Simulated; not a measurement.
Results of a calculation; reference values are marked as such.
Pb4+, 78 electrons, occupied as [Kr] 4d10 4f14 5p6 5d10 6s2 (not the ground configuration). Level of theory: Dirac Kohn-Sham, LDA (Slater exchange, Perdew-Wang correlation), spin-unpolarised, spherical densities, finite nucleus; Fermi nuclear charge, rms radius 5.5012 fm (a radial shooting solver on a logarithmic mesh with Libxc functionals).

Unscreened Slater integrals over Kohn-Sham orbitals (cm^-1). Large and small components are both included. Empty in this configuration: 5s1/2.

\begin{tabular}{lr}
integral & value \\ \hline
F0(6s1/2,6s1/2) & 102050 \\
F0(6s1/2,5d5/2) & 118910 \\
G2(6s1/2,5d5/2) & 25268 \\
F0(6s1/2,5d3/2) & 119610 \\
G2(6s1/2,5d3/2) & 23257 \\
F0(6s1/2,5p3/2) & 123510 \\
G1(6s1/2,5p3/2) & 11558 \\
F0(6s1/2,5s1/2) & 126060 \\
G0(6s1/2,5s1/2) & 6321.1 \\
F0(5d5/2,5d5/2) & 163290 \\
F2(5d5/2,5d5/2) & 86196 \\
F4(5d5/2,5d5/2) & 58023 \\
F0(5d5/2,5d3/2) & 165610 \\
F2(5d5/2,5d3/2) & 87338 \\
G2(5d5/2,5d3/2) & 87188 \\
G4(5d5/2,5d3/2) & 58713 \\
F0(5d5/2,5p3/2) & 179050 \\
F2(5d5/2,5p3/2) & 92240 \\
G1(5d5/2,5p3/2) & 114120 \\
G3(5d5/2,5p3/2) & 71371 \\
F0(5d5/2,5s1/2) & 187900 \\
G2(5d5/2,5s1/2) & 75775 \\
F0(5d3/2,5d3/2) & 168060 \\
F2(5d3/2,5d3/2) & 88687 \\
F0(5d3/2,5p3/2) & 182300 \\
F2(5d3/2,5p3/2) & 94821 \\
G1(5d3/2,5p3/2) & 118810 \\
G3(5d3/2,5p3/2) & 74326 \\
F0(5d3/2,5s1/2) & 191820 \\
G2(5d3/2,5s1/2) & 81260 \\
F0(5p3/2,5p3/2) & 201540 \\
F2(5p3/2,5p3/2) & 108760 \\
F0(5p3/2,5s1/2) & 215440 \\
G1(5p3/2,5s1/2) & 140380 \\
F0(5s1/2,5s1/2) & 233930 \\
\end{tabular}

Cost: the calculation behind this needed 0.15 s (wall time) on one thread (processor not recorded).
